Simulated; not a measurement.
The numbers below are computed, except where a source is named.
Rf+, configuration [Rn] 5f14 7s2 7d1 (not the ground configuration).

Code: a radial shooting solver on a logarithmic mesh with Libxc functionals. Model: scalar-relativistic Kohn-Sham, PBE, spin-polarised, spherical densities, finite nucleus; open shells are filled with parallel spins first (spin-orbit coupling, left out, can overturn this in heavy ions); Fermi nuclear charge, rms radius 5.95 fm (estimated from 0.836 A^(1/3) + 0.57 fm).

Energy parts (hartree):
| part | energy |
|---|---|
| total | -38460.3727 |
| kinetic | 48102.2587 |
| electron-nucleus | -99949.0911 |
| Hartree | 13978.5798 |
| exchange-correlation | -592.1201 |

Orbitals (lengths in bohr, moments of r in powers of bohr; r(90%) holds 90 % of the orbital's charge):
| orbital | occ. | eigenvalue (hartree) | r(90%) | <1/r> | <r> |
|---|---|---|---|---|---|
| 1s down | 1 | -5793.882 | 0.0211 | 156.3 | 0.01124 |
| 1s up | 1 | -5793.882 | 0.0211 | 156.3 | 0.01124 |
| 2s up | 1 | -1138.988 | 0.0742 | 36.93 | 0.04712 |
| 2s down | 1 | -1138.988 | 0.0742 | 36.93 | 0.04712 |
| 2p up | 3 | -897.6519 | 0.0752 | 28.35 | 0.04576 |
| 2p down | 3 | -897.6519 | 0.0752 | 28.35 | 0.04576 |
| 3s up | 1 | -298.8591 | 0.180 | 13.40 | 0.1222 |
| 3s down | 1 | -298.8591 | 0.180 | 13.40 | 0.1222 |
| 3p up | 3 | -233.6370 | 0.194 | 11.05 | 0.1295 |
| 3p down | 3 | -233.6370 | 0.194 | 11.05 | 0.1295 |
| 3d up | 5 | -187.5551 | 0.183 | 10.07 | 0.1187 |
| 3d down | 5 | -187.5551 | 0.183 | 10.07 | 0.1187 |
| 4s up | 1 | -81.81974 | 0.374 | 5.874 | 0.2615 |
| 4s down | 1 | -81.81968 | 0.374 | 5.874 | 0.2615 |
| 4p up | 3 | -60.63374 | 0.414 | 4.963 | 0.2876 |
| 4p down | 3 | -60.63369 | 0.414 | 4.963 | 0.2876 |
| 4d up | 5 | -43.06799 | 0.437 | 4.467 | 0.2969 |
| 4d down | 5 | -43.06794 | 0.437 | 4.467 | 0.2969 |
| 4f up | 7 | -25.77089 | 0.436 | 4.123 | 0.2850 |
| 4f down | 7 | -25.77084 | 0.436 | 4.123 | 0.2850 |
| 5s up | 1 | -19.76671 | 0.739 | 2.743 | 0.5253 |
| 5s down | 1 | -19.76658 | 0.739 | 2.743 | 0.5253 |
| 5p up | 3 | -12.88981 | 0.851 | 2.302 | 0.5998 |
| 5p down | 3 | -12.88970 | 0.851 | 2.302 | 0.5998 |
| 5d up | 5 | -6.75457 | 0.997 | 1.942 | 0.6882 |
| 5d down | 5 | -6.75446 | 0.997 | 1.942 | 0.6882 |
| 6s up | 1 | -3.36227 | 1.62 | 1.174 | 1.139 |
| 6s down | 1 | -3.36151 | 1.62 | 1.174 | 1.139 |
| 6p up | 3 | -1.74246 | 2.08 | 0.8976 | 1.442 |
| 6p down | 3 | -1.74113 | 2.08 | 0.8978 | 1.442 |
| 5f up | 7 | -1.16818 | 1.47 | 1.410 | 0.9361 |
| 5f down | 7 | -1.16777 | 1.47 | 1.411 | 0.9359 |
| 7s up | 1 | -0.58969 | 4.11 | 0.4388 | 2.868 |
| 7s down | 1 | -0.58623 | 4.10 | 0.4400 | 2.860 |
| 7d up | 1 | -0.14531 | 9.61 | 0.1842 | 6.750 |

The highest occupied level is 7d up at -3.954 eV. The spin density at the nucleus is -7.173 e/bohr^3 (1s -0.025, 2s -0.113, 3s 0.040, 4s 0.063, 5s 0.041, 6s -2.026, 7s -5.152).

Timing: the run behind this took 0.43 s of wall time on one thread (processor not recorded).
